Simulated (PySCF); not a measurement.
**Radial density of Ra (radium, neutral)**

UHF, [Rn] 7s1 7p1, high-spin 3P determinant (an excited configuration). Computed with PySCF 2.14 in ANO-RCC-VTZP, with scalar relativity by spin-free X2C-1e.

```json
{"r (bohr)": "0.0187", "4πr²ρ (e/bohr)": "109.6", "4πr²(ρα − ρβ)": "0.0004"}
{"r (bohr)": "0.0314", "4πr²ρ (e/bohr)": "146.6", "4πr²(ρα − ρβ)": "0.0027"}
{"r (bohr)": "0.0529", "4πr²ρ (e/bohr)": "163.4", "4πr²(ρα − ρβ)": "0.0014"}
{"r (bohr)": "0.0889", "4πr²ρ (e/bohr)": "136.9", "4πr²(ρα − ρβ)": "0.0028"}
{"r (bohr)": "0.150", "4πr²ρ (e/bohr)": "148.9", "4πr²(ρα − ρβ)": "0.0022"}
{"r (bohr)": "0.252", "4πr²ρ (e/bohr)": "100.6", "4πr²(ρα − ρβ)": "0.0112"}
{"r (bohr)": "0.423", "4πr²ρ (e/bohr)": "80.67", "4πr²(ρα − ρβ)": "0.0022"}
{"r (bohr)": "0.712", "4πr²ρ (e/bohr)": "33.71", "4πr²(ρα − ρβ)": "0.0142"}
{"r (bohr)": "1.20", "4πr²ρ (e/bohr)": "13.66", "4πr²(ρα − ρβ)": "0.0557"}
{"r (bohr)": "2.01", "4πr²ρ (e/bohr)": "5.421", "4πr²(ρα − ρβ)": "0.0014"}
{"r (bohr)": "3.39", "4πr²ρ (e/bohr)": "0.8680", "4πr²(ρα − ρβ)": "0.2672"}
{"r (bohr)": "5.70", "4πr²ρ (e/bohr)": "0.3925", "4πr²(ρα − ρβ)": "0.3898"}
{"r (bohr)": "9.58", "4πr²ρ (e/bohr)": "0.06622", "4πr²(ρα − ρβ)": "0.0662"}
{"r (bohr)": "16.1", "4πr²ρ (e/bohr)": "0.0007368", "4πr²(ρα − ρβ)": "0.0007"}
```

Densities and radii are taken from the X2C orbitals without a picture-change correction, which distorts them close to the nucleus.

Spin-orbit coupling, absent here, splits the open shell strongly.
